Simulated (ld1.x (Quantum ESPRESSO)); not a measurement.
astatine, TM semilocal: configuration errors across variants

astatine (At), norm-conserving Troullier–Martins (semilocal form), made with ld1.x (Quantum ESPRESSO) 7.5 (PBE, scalar-relativistic). Core [Xe] 4f14, reference 5d10 6s2 6p5. Waves: 6s (bound): rc 1.85 bohr; 6p (bound): rc 1.60 bohr; 5d (bound): rc 1.35 bohr. Local part: the d channel. Core correction: none.

All-electron excitation energies from the reference (eV): (1) 5d10 6s2 6p4 10.484; (2) 5d10 6s2 6p3 29.187; (3) 5d10 6s2 6p2 56.813; (4) 5d10 6s1 6p6 12.865; (5) 5d10 6s2 6p1 93.928; (6) 5d10 6s2 6p4.5 4.267; (7) 5d9 6s2 6p5 46.369.

A semilocal file is local in each channel, so a ghost entry of none says nothing of the separable form that plane-wave codes build from it.

Tests that are not counted but printed errors over 1 eV. “all radii scaled by about 0.80 (s 1.48, p 1.28, d 1.08 bohr)”: 5d9 6s2 6p5 (solver errors, printed error -242 eV).

A true bound ghost makes a file unfit for plane-wave use even where its test errors are small: the radial tests pick states by their node count and pass the ghost by. Where a test does run into it, the solver fails or the error is huge.

The file “all radii scaled by about 0.80 (s 1.48, p 1.28, d 1.08 bohr)” misses its own reference levels by 1.8 eV.

Errors AE − PS in meV (a dash: test not solved or not reliable):

| change | (1) | (2) | (3) | (4) | (5) | (6) | (7) | bound ghosts |
| --- | --- | --- | --- | --- | --- | --- | --- | --- |
| base | +2.1 | +20 | +53 | +2.3 | +78 | -0.5 | +222 | none |
| all radii scaled by about 0.80 (s 1.48, p 1.28, d 1.08 bohr) | -204 | -371 | -409 | -440 | -201 | -101 | – | none |
| all radii scaled by about 1.07 (s 1.98, p 1.70, d 1.44 bohr) | -0.3 | +8.6 | +26 | +1.5 | +42 | -1.0 | +62 | none |
| all radii scaled by about 1.18 (s 2.18, p 1.90, d 1.60 bohr) | -2.3 | -0.6 | +7.0 | -8.0 | +20 | -1.5 | -65 | none |
| all radii scaled by about 1.29 (s 2.38, p 2.06, d 1.74 bohr) | -2.9 | -2.3 | +6.4 | -21 | +30 | -1.6 | -80 | none |
| all radii scaled by about 1.38 (s 2.56, p 2.22, d 1.86 bohr) | -2.5 | +0.5 | +17 | -35 | +58 | -1.6 | -38 | none |

Question: Give the same row for: all radii scaled by about 0.90 (s 1.66, p 1.44, d 1.20 bohr).

Answer: +27, +146, +389, +23, +711, +5.1, –; bound ghosts: p. Not counted: 5d9 6s2 6p5 (solver errors, printed error -227 eV).

Cost: 7 timed runs behind this took 1.4 to 3 s of wall time each (median 1.4 s), on one thread (processor not recorded).
